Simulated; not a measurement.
Reactions of C₅H₈, SMILES `C=C=CCC`.

Calculated with an electronic-structure code (gas phase, PBE0-D4/def2-TZVP geometries, no zero-point term in ΔE). CBS: MP2 limit from def2 TZ/QZ plus the TZ coupled-cluster correction, frozen cores. This one scheme is used for every species. Functionals use def2-TZVPP. Elements past krypton have def2 core potentials. For In outer-core shells are correlated without core-valence functions, which leaves a few kJ/mol of doubt a bond. Each species was taken in one conformer, which may not be the lowest.

| reaction | B2PLYP (kJ/mol) | CCSD(T)/CBS(def2) (kJ/mol) |
| --- | --- | --- |
| `C=C=CCC` + HCl → `C=C=CCl` + `CC` | 32 | 39 |
| `C=C=CCC` + NH₃ → `C=C=CN` + `CC` | 25 | 34 |
| `C=C=CCC` + `[NH2][In]([Cl])[Cl]` → `C[NH][In]([Cl])[Cl]` + `C=C=CC` | 41 | 43 |
| `C=C=CCC` + `BN` → `BNCC` + `C=C=C` | 29 | 30 |
| `C=C=CCC` + `NB(F)S` → `CSB(N)F` + `C=C=CC` | 10 | 11 |

Largest T1 diagnostic: 0.013, for `C[NH][In]([Cl])[Cl]`.

Wall times of runs on species here: PBE0-D4/def2-TZVP vibrational analysis (12 runs), 1.5 s to 2.9 min each. They ran on 2 to 4 threads of various AMD EPYC, Arm Neoverse and Intel Xeon processors (where recorded). Some shared hosts; development build.
